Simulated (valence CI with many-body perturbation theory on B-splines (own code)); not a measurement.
**Ts104+: electric-dipole lines**

Calculated by relativistic CI+MBPT: three valence electrons over a frozen Dirac-Fock core [Ne], a basis of 11 s, 11 p, 10 d, 8 f, 5 g, 2 h functions for each j, with the one-electron correlation potential Σ1 (screened to all orders), the two-electron term Σ2, the three-electron term Σ3, Breit, model QED; selected single and double excitations, second order for the rest, scaled by the run's own slope (own B-spline code, finite nucleus).

No measured spectrum was set against this ion. As an estimate, large intervals hold to a few tenths of a per cent, small ones and those within an open d or f shell to about a per cent. The start configuration was taken from a lighter ion of the sequence.

Lines 101 to 150 of 568 in falling wavelength, among levels below 1058.3 Ry, chosen from the strongest by gf and those to the six lowest levels. Wavelengths and rates use the calculated energies. Electric multipoles are in the length gauge, E1 and E2 with the static RPA response of the core. Weak lines are less certain than strong ones. Lines between different terms over intervals too small for the method are left out, as are lines whose strength nearly cancels. The highest levels of a list are the least certain.

Levels are named by their leading jj configuration (3d3/2^4 stands for four electrons in 3d with j = 3/2), which in mixed levels can hold well under half, so a name can repeat and another be missing. Letters in brackets count levels of one name in rising energy.

```csv
λ vac (nm),Upper,Lower,A (s⁻¹),log gf,Branch %
1.159,(3s 3p1/2 3d5/2) J=3/2,(3s 3p1/2 3p3/2) J=3/2 [b],7.92e+11,-1.19,10.0
1.159,(3p1/2 3d3/2 3d5/2) J=3/2 [a],(3p1/2 3p3/2 3d3/2) J=3/2 [a],2.40e+12,-0.71,29.8
1.159,(3s 3p3/2 3d5/2) J=5/2 [b],(3s 3p3/2^2) J=3/2,6.82e+12,-0.08,2.3
1.159,(3s 3d5/2^2) J=1/2,(3s 3p3/2 3d5/2) J=3/2 [b],5.23e+12,-0.68,18.0
1.159,(3p1/2 3d3/2 3d5/2) J=1/2,(3p1/2 3p3/2 3d3/2) J=1/2 [a],3.54e+12,-0.85,69.1
1.158,(3p1/2 3d3/2 3d5/2) J=5/2 [b],(3p1/2 3p3/2 3d3/2) J=3/2 [b],2.25e+12,-0.57,0.8
1.158,(3s 3d5/2^2) J=5/2,(3s 3p3/2 3d5/2) J=3/2 [a],1.28e+12,-0.81,12.4
1.158,(3p3/2^2 3d5/2) J=5/2 [b],(3p3/2^3) J=3/2,8.13e+12,-0.01,1.6
1.157,(3p3/2 3d3/2 3d5/2) J=9/2 [b],(3p3/2^2 3d3/2) J=7/2,6.96e+12,0.15,1.6
1.157,(3p1/2 3p3/2 3d5/2) J=3/2 [b],(3p1/2 3p3/2^2) J=1/2,2.75e+12,-0.66,1.5
1.157,(3p1/2^2 3d5/2) J=5/2,(3p1/2^2 3p3/2) J=3/2,2.62e+12,-0.50,59.4
1.156,(3p3/2 3d3/2 3d5/2) J=3/2 [b],(3p3/2^2 3d3/2) J=1/2,4.01e+12,-0.49,0.9
1.156,(3s 3d3/2 3d5/2) J=5/2 [a],(3s 3p3/2 3d3/2) J=3/2 [a],3.53e+12,-0.37,1.6
1.155,(3p1/2 3d3/2 3d5/2) J=5/2 [a],(3p1/2 3p3/2 3d3/2) J=5/2 [a],1.57e+12,-0.72,12.5
1.154,(3s^2 3d5/2) J=5/2,(3s^2 3p3/2) J=3/2,4.43e+12,-0.28,99.9
1.153,(3p1/2 3p3/2 3d5/2) J=5/2 [b],(3p1/2 3p3/2^2) J=3/2,6.13e+12,-0.13,3.0
1.153,(3s 3p1/2 3d5/2) J=7/2,(3s 3p1/2 3p3/2) J=5/2,3.92e+12,-0.20,98.9
1.151,(3s 3p3/2 3d5/2) J=7/2 [a],(3s 3p3/2^2) J=5/2,5.30e+12,-0.07,53.6
1.150,(3s 3p3/2 3d5/2) J=3/2 [b],(3s 3p3/2^2) J=1/2,3.47e+12,-0.56,1.1
1.150,(3p1/2 3d3/2 3d5/2) J=7/2 [b],(3p1/2 3p3/2 3d3/2) J=5/2 [b],3.43e+12,-0.26,1.3
1.150,(3p3/2 3d3/2 3d5/2) J=5/2 [c],(3p3/2^2 3d3/2) J=3/2 [a],2.84e+12,-0.47,0.6
1.148,(3s 3p1/2 3d5/2) J=5/2 [a],(3s 3p1/2 3p3/2) J=3/2 [a],4.16e+12,-0.31,95.2
1.146,(3p1/2 3d3/2 3d5/2) J=3/2 [b],(3p1/2 3p3/2 3d3/2) J=1/2 [b],2.54e+12,-0.70,0.9
1.145,(3s 3d3/2 3d5/2) J=3/2 [a],(3s 3p3/2 3d3/2) J=1/2 [a],2.78e+12,-0.66,1.3
1.145,(3p1/2 3d5/2^2) J=1/2,(3p1/2 3p3/2 3d5/2) J=3/2 [b],5.32e+12,-0.68,9.9
1.144,(3p1/2 3p3/2 3d5/2) J=7/2 [b],(3p1/2 3p3/2^2) J=5/2,5.25e+12,-0.08,5.8
1.141,(3p1/2 3d5/2^2) J=7/2,(3p1/2 3p3/2 3d5/2) J=7/2 [a],1.88e+12,-0.53,21.3
1.141,(3p3/2 3d3/2 3d5/2) J=3/2 [b],(3p3/2^2 3d3/2) J=3/2 [a],2.33e+12,-0.74,0.5
1.139,(3p1/2 3d5/2^2) J=3/2,(3p1/2 3p3/2 3d5/2) J=3/2 [a],4.34e+12,-0.47,45.1
1.137,(3p1/2 3d5/2^2) J=9/2,(3p1/2 3p3/2 3d5/2) J=9/2,1.85e+12,-0.45,22.9
1.137,(3p1/2 3d5/2^2) J=5/2,(3p1/2 3p3/2 3d5/2) J=5/2 [a],4.44e+12,-0.29,48.4
1.132,(3s 3d3/2 3d5/2) J=9/2,(3s 3p3/2 3d3/2) J=7/2,4.04e+12,-0.11,1.2
1.132,(3s 3d5/2^2) J=5/2,(3s 3p3/2 3d5/2) J=5/2 [a],5.27e+12,-0.22,51.1
1.131,(3s 3p1/2 3d5/2) J=5/2 [b],(3s 3p1/2 3p3/2) J=5/2,7.31e+11,-1.08,16.4
1.130,(3s 3d5/2^2) J=3/2,(3s 3p3/2 3d5/2) J=3/2 [a],3.12e+12,-0.62,24.3
1.127,(3s 3p1/2 3d5/2) J=3/2,(3s 3p1/2 3p3/2) J=5/2,7.55e+10,-2.24,1.0
1.122,(3s 3d5/2^2) J=9/2,(3s 3p3/2 3d5/2) J=9/2,2.32e+12,-0.36,25.6
1.112,(3s 3p3/2 3d5/2) J=7/2 [b],(3s 3p3/2^2) J=5/2,1.79e+12,-0.58,0.6
1.097,(3s 3p1/2 3d5/2) J=5/2 [b],(3s 3p1/2 3p3/2) J=3/2 [a],5.63e+09,-3.21,0.1
1.094,(3s 3p1/2 3d5/2) J=3/2,(3s 3p1/2 3p3/2) J=3/2 [a],2.94e+11,-1.68,3.7
0.7324,(3s 3p1/2 4p3/2) J=3/2 [b],(3s 3p1/2 4s) J=1/2 [b],2.97e+13,-0.02,15.6
0.7313,(3s 3p1/2 4p3/2) J=1/2,(3s 3p1/2 4s) J=1/2 [b],4.42e+13,-0.15,21.3
0.7288,(3p1/2^2 4p3/2) J=3/2,(3p1/2^2 4s) J=1/2,5.33e+13,0.23,23.7
0.7283,(3s 3p1/2 4d3/2) J=3/2 [b],(3s 3p1/2 4p1/2) J=1/2 [b],2.84e+13,-0.04,4.9
0.7273,(3s 3p1/2 4d3/2) J=1/2,(3s 3p1/2 4p1/2) J=1/2 [b],4.37e+13,-0.16,6.3
0.7237,(3s 3p1/2 4p3/2) J=5/2,(3s 3p1/2 4s) J=3/2,5.58e+13,0.42,34.6
0.7235,(3s 3p1/2 4p3/2) J=3/2 [a],(3s 3p1/2 4s) J=1/2 [a],5.36e+13,0.23,31.8
0.7231,(3s^2 4p3/2) J=3/2,(3s^2 4s) J=1/2,5.67e+13,0.25,37.1
0.7204,(3s 3p1/2 4p3/2) J=3/2 [b],(3s 3p1/2 4s) J=3/2,2.59e+13,-0.09,13.6
0.7193,(3s^2 4d3/2) J=3/2,(3s^2 4p1/2) J=1/2,5.39e+13,0.22,9.3
```

Run time: the run behind this took 92 s on one thread of Arm Neoverse V1. The host was shared with other jobs, which can slow a run.
